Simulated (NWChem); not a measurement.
|  | SMILES | formula | geometry optimised at |
|---|---|---|---|
| A | O=CC(F)(F)[SiH3] | C2H4F2OSi | PBE0/def2-SVP |
| B | ClCC(=C=C)F | C4H4ClF | PBE0/def2-SVP |
| C | [AlH2][PH2] | AlPH4 | PBE0/def2-SVP |
| D | [OH][Pb][OH] | PbH2O2, singlet | PBE0/def2-SVP |

Problem. Rank by dipole moment, lowest first, as NWChem gives it at BLYP/def2-SVP; def2 core potentials past Kr. Flexible species stand in one conformer each, which need not be the lowest.

Solution. C (0.70 D), A (1.90 D), B (2.36 D), D (2.92 D)
